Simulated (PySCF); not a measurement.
**Computed structure and properties of Lu(CH3)3**

System: Lu(CH3)3 (singlet in the valence; each metal's 4f electrons, 14 of them, lie in its core potential, out of spins and levels); start: displaced along the imaginary mode (C3). Method: PySCF 2.14.0, RKS TPSS, Lu lcecp-1-SVP with ECP60, C def2-SVP, H def2-SVP; non-relativistic Hamiltonian with scalar-relativistic core potentials where named; density fitting; no spin-orbit coupling.

Input of the relaxation:

```python
mol = gto.M(atom='''
Lu    -0.00000     0.00000     0.02093
C      2.35557    -0.00954    -0.07970
H      2.76796     0.65652    -0.88730
H      2.81569     0.37258     0.87522
H      2.80682    -1.02646    -0.25000
C     -1.16952     2.04476    -0.07970
H     -1.95254     2.06886    -0.88730
H     -1.73051     2.25217     0.87522
H     -0.51447     2.94401    -0.25000
C     -1.18605    -2.03522    -0.07970
H     -0.81542    -2.72538    -0.88730
H     -1.08518    -2.62475     0.87522
H     -2.29235    -1.91755    -0.25000''',
    basis={'Lu': 'lcecp-1-SVP', 'C': 'def2-SVP', 'H': 'def2-SVP'},
    ecp={'Lu': 'lcecp-1-SVP'},
    charge=0, spin=0)
mf = dft.RKS(mol, xc='TPSS')
mf.grids.atom_grid = (50, 194)  # f atoms: unpruned, at least (60, 302)
mf = mf.density_fit()  # fitting sets: Lu AutoAux, C def2-universal-JKFIT, H def2-universal-JKFIT
mf.conv_tol = 1e-08; mf.max_cycle = 55
mf.kernel(dm0)  # dm0: converged density of the start geometry
# quasi-Newton relaxation in Cartesian coordinates to a largest gradient under 0.00045 Eh/bohr, steps kept in the point group
```

Run from Python with OMP_NUM_THREADS=2; the lines above give its settings. Where DIIS fails, smearing, a level shift and second-order steps follow.
It took 110 s on 2 threads of Intel(R) Xeon(R) 6975P-C (Granite Rapids) (shared host), from the converged density of the start.

Course of the relaxation:

```tsv
step	energy above end (eV)	largest force component within the symmetry (eV/Å)
0	0.0744	0.390
1	0.0523	0.043
2	0.0509	0.049
3	0.0365	0.163
4	0.0321	0.220
5	0.0180	0.218
6	0.0107	0.130
7	0.0076	0.098
10	0.0014	0.073
11	0.0008	0.036
12	0.0006	0.020
13	0.0004	0.021
14	0.0001	0.013
15	0.0000	0.006
```
(The steps between are left out.)

Relaxed geometry (C3):

```xyz
13

Lu    0.0000    0.0000    0.7055
C     2.2186   -0.0029   -0.0274
H     2.3423    0.6834   -0.8944
H     2.9684    0.3299    0.7255
H     2.5509   -1.0061   -0.3737
C    -1.1068    1.9228   -0.0274
H    -1.7630    1.6868   -0.8944
H    -1.7699    2.4058    0.7255
H    -0.4042    2.7121   -0.3737
C    -1.1118   -1.9199   -0.0274
H    -0.5793   -2.3702   -0.8944
H    -1.1985   -2.7357    0.7255
H    -2.1467   -1.7061   -0.3737
```

| contact | Å |
| --- | --- |
| Lu1–C2 (CH3) | 2.337 |
| Lu1–C6 (CH3) | 2.337 |
| Lu1–C10 (CH3) | 2.337 |

On the finer grid (75, 302):

```json
{
 "HOMO": "-5.15 eV",
 "LUMO": "-2.21 eV",
 "Dipole about the centre of mass": "3.67 D",
 "Set of Mulliken populations of Lu1 outside the core potential": "s 2.58, p 6.27, d 1.13, f 0.02",
 "D3(BJ) dispersion energy (not in the energies)": "-0.276 eV"
}
```

```
atom  Mulliken (e)  Löwdin (e)  spin (e)
 Lu1          1.00        0.69      0.00
  C2         -0.47       -0.36      0.00
  H3          0.05        0.05      0.00
  H4          0.04        0.04      0.00
  H5          0.05        0.04      0.00
  C6         -0.47       -0.36      0.00
  H7          0.05        0.05      0.00
  H8          0.04        0.04      0.00
  H9          0.05        0.04      0.00
 C10         -0.47       -0.36      0.00
 H11          0.05        0.05      0.00
 H12          0.04        0.04      0.00
 H13          0.05        0.04      0.00
```

The 4f levels lie in the core potential and are missing.

No frequency check is given for this geometry.

Taking off one CH3 (charge -1, singlet; the rest: singlet) in vacuum, both parts rigid, costs 9.62 eV; the small basis without counterpoise inflates it. Most of it is the attraction of opposite charges; other ways to part are cheaper, and one spin state was tried for the rest.

Rigid scan of CH3 along the line from its metal:

distance to C2 (Å), energy (eV) and a bar:
```
     2.04      0.597 #######
     2.14      0.231 ###
     2.24      0.051 #
     2.34      0.000 
     2.44      0.040 
     2.54      0.143 ##
     2.74      0.457 #####
     3.04      1.029 ############
     3.44      1.765 #####################
     3.94      2.511 ##############################
```

One start shape was tried, so this needn't be the lowest isomer.

An lcecp potential fixes the number of 4f electrons, so in runs with it no electron can move into or out of that shell.
